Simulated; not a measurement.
Valence configurations of Cf+ (all share [Rn]). All-electron calculation, Dirac Kohn-Sham, PBE, spin-unpolarised, spherical densities, finite nucleus; open shells fill j = l - 1/2 first; Fermi nuclear charge, rms radius 5.84 fm (estimated from 0.836 A^(1/3) + 0.57 fm). Program: a radial shooting solver on a logarithmic mesh with Libxc functionals. Energies are relative to 5f10 7s1; eigenvalues in eV.

valence	E (eV)	e(5f5/2)	e(5f7/2)	e(6d3/2)	e(7p1/2)	e(7p3/2)
5f10 7s1	0.000	-11.274	-9.664	-	-	-
5f10.5 7s0.5	0.268	-8.835	-7.277	-	-	-
5f10 7s0.5 7p0.5	1.712	-11.840	-10.229	-	-6.233	-
5f8 7s1 7p2	17.569	-24.813	-22.993	-	-8.765	-
5f10 7p1	3.444	-12.397	-10.784	-	-6.532	-
5f9 7s1 7p1	6.151	-17.836	-16.120	-	-7.434	-
5f10 6d1	2.611	-10.121	-8.517	-6.098	-	-
5f9.5 6d0.5 7s1	1.739	-13.223	-11.566	-7.445	-	-
5f9 7s2	2.252	-16.754	-15.042	-	-	-
5f7 7s1 7p3	36.774	-32.812	-30.886	-	-10.360	-8.309

NIST lists [Rn] 5f10 7s1 as the ground configuration; this level of theory agrees among the configurations tried. The energies are those of spherical spin-averaged densities, not of single terms.

Time and hardware: 10 timed runs behind this took 0.27 to 0.31 s of wall time each (median 0.3 s), on one thread (processor not recorded).
